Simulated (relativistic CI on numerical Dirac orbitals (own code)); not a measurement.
One change at a time: Hs⁴⁰⁺

Base calculation: Dirac-Coulomb-Breit CI, KLI orbitals optimised for each configuration, model QED, unscaled Slater integrals.

Configurations in the expansion (outside the closed core [Kr] 4d10): 4f14 5s2 5p6, 4f14 5s2 5p5 5d, 4f14 5s2 5p5 5f, 4f14 5s 5p6 5d, 4f14 5s2 5p5 5g, 4f14 5s 5p6 5f, 4f14 5s2 5p5 6s, 4f14 5s 5p6 5g, 4f14 5s2 5p5 6p, 4f14 5s2 5p5 6d, 4f14 5s 5p6 6s, 4f13 5s2 5p6 5d, 4f14 5s2 5p5 6f, 4f14 5s 5p6 6p, 4f14 5p6 5d 5f, 4f14 5p6 5d2, 4f14 5p5 5d3, 4f14 5p5 5d2 5f, 4f14 5p5 5d2 5g, 4f14 5p5 5d2 6s, 4f14 5p6 5f2, 4f14 5p5 5d 5f2, 4f14 5p5 5f3, 4f14 5p5 5f2 5g, 4f14 5p5 5f2 6s, 4f14 5p6 5g2, 4f14 5p5 5d 5g2, 4f14 5p5 5f 5g2, 4f14 5p5 5g3, 4f14 5p5 5g2 6s. Double excitations out of closed p, d and f shells are left out; levels of such configurations are missing from the list, as are those of other unlisted configurations, and high levels can miss mixing partners. These lack a partner that the ground configuration has and come out too high: 4f14 5s2 5p5 6p, 4f14 5s2 5p5 6d, 4f13 5s2 5p6 5d, 4f14 5s2 5p5 6f.

Variants: (1) valence Slater integrals scaled by 0.9; (2) Breit term removed; (3) configuration mixing switched off. Shifts of the energy above 4f14 5s2 5p6 1S_0, in eV, for the lowest level and the first level of each name with at least 55 % of one term (blank where a level changes its place among those of its configuration and J or its character, or is not in the variant):

| Level | Base | Δ(1) | Δ(2) | Δ(3) |
| --- | --- | --- | --- | --- |
| 4f14 5s2 5p6 1S_0 | 0.000 | 0.000 | 0.000 | 0.000 |
| 4f14 5s2 5p5 5d 3P°_0 | 147.948 | +0.758 | +0.255 | -0.184 |
| 4f14 5s2 5p5 5d 3P°_1 | 152.675 | +0.389 | +0.302 | -0.181 |
| 4f14 5s2 5p5 5d 3F°_3 | 154.433 | +0.126 | +0.315 | -0.004 |
| 4f14 5s2 5p5 5d 3F°_4 | 185.052 | +0.455 | +0.835 | +0.103 |
| 4f14 5s2 5p5 5d 3D°_3 | 191.646 | -0.229 | +0.808 | -0.160 |
| 4f14 5s2 5p5 5d 1P°_1 | 207.350 | -1.765 | +0.815 | -0.035 |
| 4f14 5s2 5p5 5d 3F°_2 | 354.132 | +0.379 | +2.372 | +0.226 |
| 4f14 5s2 5p5 5f 3D_1 | 380.425 | +0.841 | +1.196 | +1.676 |
| 4f14 5s2 5p5 5f 3D_2 | 385.104 | +0.428 | +1.260 | +0.966 |
| 4f14 5s2 5p5 5f 3G_4 | 386.400 | +0.095 | +1.264 | -0.032 |
| 4f14 5s2 5p5 5f 3G_5 | 393.129 | +0.315 | +1.524 | +0.007 |
| 4f14 5s2 5p5 5f 3F_4 | 398.793 | -0.263 | +1.495 | -0.129 |
| 4f14 5s2 5p5 5f 1D_2 | 401.862 | -0.645 | +1.446 | +0.166 |

At this charge energies of transitions that change n are usually good to better than 1 %, and those within a shell (Δn = 0) to a few per cent.

Ionisation energy from the two ground configurations alone: base 1576.12 eV; Breit term removed 1577.82 eV.

LS names give the leading component of a level, which can be under half, so a name can repeat, a term be missing and a line seem to break the LS rules.

Time and hardware: 4 timed runs behind this took 3.5 to 4.9 s of wall time each, on one thread of Intel Xeon 6975P-C (Granite Rapids). The hosts were shared with other jobs, which can slow a run.
